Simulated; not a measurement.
Input:
A basis named .json is the Basis Set Exchange file of that set.

Input:
```yaml
crystal:
  periodic: [false, false, false]
  atoms:
    - {symbol: Cs, position_ang: [-0.00000000, -0.00000000, -0.69879313]}
    - {symbol: Cl, position_ang: [0.00000000, 0.00000000, 2.26080130]}
basis:
  gaussian:
    orbitals: def2-TZVPP
    fitting: {mean_field: def2-universal-jkfit, correlation: def2-TZVPP-RIFIT.json}
magnetization: {spin_polarized: false}
correlation: {method: mp2, electrons: outside_noble_gas}
```

Question: Which total energy does the run end on?

Answer: -479.65301 Eh (RI-MP2/def2-TZVPP). The basis has 78 functions.
